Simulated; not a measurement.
Values are calculated unless marked as measured or tabulated.
Bk2+, 95 electrons, occupied as [Rn] 5f9. Code: a radial shooting solver on a logarithmic mesh with Libxc functionals. Model: scalar-relativistic Kohn-Sham, PBE, spin-polarised, spherical densities, finite nucleus; open shells are filled with parallel spins first (spin-orbit coupling, left out, can overturn this in heavy ions); Fermi nuclear charge, rms radius 5.82 fm (estimated from 0.836 A^(1/3) + 0.57 fm).

Unscreened Slater integrals over Kohn-Sham orbitals (eV). They are taken over the spin-up orbitals.

integral    value
F0(5f,5f)  20.624
F2(5f,5f)  10.100
F4(5f,5f)  6.5464
F6(5f,5f)  4.7893
F0(5f,6p)  16.558
F2(5f,6p)  7.3286
G2(5f,6p)  4.9405
G4(5f,6p)  3.6116
F0(5f,6s)  19.213
G3(5f,6s)  6.0792
F0(6p,6p)  14.746
F2(6p,6p)  8.0505
F0(6p,6s)  16.211
G1(6p,6s)  9.9343
F0(6s,6s)  18.452

Derived for the open shells (J is the average intra-shell exchange parameter used in DFT+U). 5f: F4/F2 = 0.648, F6/F2 = 0.474, J = (286 F2 + 195 F4 + 250 F6)/6435 = 0.8333 eV.

The run behind this needed 0.46 s of wall time on one thread (processor not recorded).
